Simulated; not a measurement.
Ionisation ladder of thallium, from Tl to Tl21+. Each ion is in the ground configuration listed by NIST, and IE = E(next ion) - E(this ion). All-electron calculation, scalar-relativistic Kohn-Sham, BLYP, spin-polarised, spherical densities, finite nucleus; open shells are filled with parallel spins first (spin-orbit coupling, left out, can overturn this in heavy ions); Fermi nuclear charge, rms radius 5.4759 fm. Program: a radial shooting solver on a logarithmic mesh with Libxc functionals.

species	configuration	IE, Delta-SCF (eV)	<r> HOMO (bohr)	IE, NIST (eV)	kind	error (eV)
Tl	[Hg] 6p1	5.285	3.82	6.108	exp.	-0.823
Tl+	[Hg]	20.613	2.40	20.428	exp.	+0.184
Tl2+	[Xe] 4f14 5d10 6s1	30.446	2.28	29.852	exp.	+0.594
Tl3+	[Xe] 4f14 5d10	51.443	1.34	51.14	exp.	+0.303
Tl4+	[Xe] 4f14 5d9	66.587	1.30	62.6	exp.	+3.987
Tl5+	[Xe] 4f14 5d8	82.499	1.27	80	theory	+2.499
Tl6+	[Xe] 4f14 5d7	99.091	1.23	98	theory	+1.191
Tl7+	[Xe] 4f14 5d6	116.31	1.20	116	theory	+0.3
Tl8+	[Xe] 4f14 5d5	139.04	1.17	135	theory	+4.0
Tl9+	[Xe] 4f14 5d4	157.93	1.15	158	theory	-0.1
Tl10+	[Xe] 4f14 5d3	177.31	1.12	177	theory	+0.3
Tl11+	[Xe] 4f14 5d2	197.11	1.10	198	theory	-0.9
Tl12+	[Xe] 4f14 5d1	217.26	1.08	218	semi-emp.	-1.0
Tl13+	[Xe] 4f14	312.89	0.924	307	semi-emp.	+6.0
Tl14+	[Kr] 4d10 4f14 5s2 5p5	336.46	0.913	340	theory	-3.5
Tl15+	[Kr] 4d10 4f14 5s2 5p4	360.23	0.903	366	theory	-5.8
Tl16+	[Kr] 4d10 4f14 5s2 5p3	389.78	0.893	392	theory	-2.2
Tl17+	[Kr] 4d10 4f14 5s2 5p2	414.65	0.884	439	theory	-24.4
Tl18+	[Kr] 4d10 4f14 5s2 5p1	439.54	0.875	467	theory	-27.5
Tl19+	[Kr] 4d10 4f14 5s2	556.57	0.798	520	theory	+36.6
Tl20+	[Kr] 4d10 4f13 5s2	565.39	0.787	570	theory	-4.6
Tl21+	[Kr] 4d10 4f13 5s1	596.36	0.780	600	theory	-3.6

Reference values: NIST Atomic Spectra Database (exp. = measured, semi-emp. = semi-empirical, theory = theoretical value adopted there). Errors are taken from the NIST values before rounding. The ionisation energy per charge of the ion left behind rises most, in proportion, at Tl+ ([Hg]), from 5.285 to 10.306 eV. Against the entries that are not theoretical the mean signed error is -0.3 % and the largest -13.5 %. Open shells are spherical and high-spin; term and fine-structure splittings are not resolved. Spin-orbit splitting is averaged out at the scalar-relativistic level.

Cost: 23 timed runs behind this needed 0.3 to 0.45 s of wall time each (median 0.38 s), on one thread (processor not recorded).
